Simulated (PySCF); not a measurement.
The vertical singlet excitations below were computed for one of the candidates. The calculation used TDDFT wB97X-D/def2-SVPD, vertical, gas phase, core orbitals frozen in the response (PySCF). Geometries: GFN2-xTB, one conformer each.

| state | λ (nm) | f |
| --- | --- | --- |
| S1 | 205.0 | 0.048 |
| S2 | 202.8 | 0.056 |
| S3 | 198.8 | 0.023 |
| S4 | 193.7 | 0.095 |
| S5 | 191.7 | 0.026 |
| S6 | 187.3 | 0.046 |
| S7 | 182.0 | 0.051 |
| S8 | 181.2 | 0.093 |

Question: Which candidate is it? All have the formula C5H10NPSi.
A. `N#C[C@@H]1CC[Si@@H](P)C1`
B. `N#C[C@@H]1CC[Si@H](P)C1`
C. `C[C@@]1(C#N)C[C@@H]1[SiH2]P`
D. `C=C[C@@H](C#N)[Si@H](C)P`
E. `C#C[Si@@](N)(P)C(=C)C`

Answer: E. Its S1, at 6.05 eV, is the lowest among the candidates; the nearest of the others has S1 at 6.64 eV. S1 is HOMO→LUMO (28%), HOMO-3→LUMO (21%). Löwdin shares by element: HOMO phosphorus 44%, carbon 26% or more, silicon 9% (atoms not listed hold the other 21%); LUMO carbon 30% or more, phosphorus 15%, silicon 15% (atoms not listed hold the other 41%). At the same level the other candidates give, for their lowest levels:
- `C[C@@]1(C#N)C[C@@H]1[SiH2]P`: 187 nm (f 0.023); 176 nm (f 0.125); 173 nm (f 0.154); 170 nm (f 0.002); 165 nm (f 0.033); T1 5.87 eV; HOMO -9.32, LUMO 1.78 eV
- `N#C[C@@H]1CC[Si@@H](P)C1`: 186 nm (f 0.007); 175 nm (f 0.035); 171 nm (f 0.348); 165 nm (f 0.014); 160 nm (f 0.001); T1 5.89 eV; HOMO -9.53, LUMO 1.64 eV
- `N#C[C@@H]1CC[Si@H](P)C1`: 185 nm (f 0.007); 174 nm (f 0.040); 171 nm (f 0.338); 165 nm (f 0.012); 160 nm (f 0.002); T1 5.88 eV; HOMO -9.62, LUMO 1.53 eV
- `C=C[C@@H](C#N)[Si@H](C)P`: 187 nm (f 0.031); 183 nm (f 0.137); 176 nm (f 0.024); 173 nm (f 0.032); 171 nm (f 0.289); T1 4.44 eV; HOMO -9.54, LUMO 1.27 eV

The values belong to the conformer `[CH:1]#[C:2][Si@@:3]([NH2:4])([PH2:5])[C:6](=[CH2:7])[CH3:8]`: C2–Si3–C6–C7 140°, H–N4–Si3–C2 81°, H–N4–Si3–C2 -59°, H–P5–Si3–C2 136°, H–P5–Si3–C2 43°.
Triplets come from the Tamm–Dancoff approximation.

Time and hardware: 5 timed runs behind this (TDDFT wB97X-D/def2-SVPD; inputs of 18 atoms) needed 92 s to 4.9 min of wall time each (median 3.2 min), on one thread of Arm Neoverse V1 or Intel Xeon at 2.5 GHz. The hosts were shared with other jobs, which can slow a run.
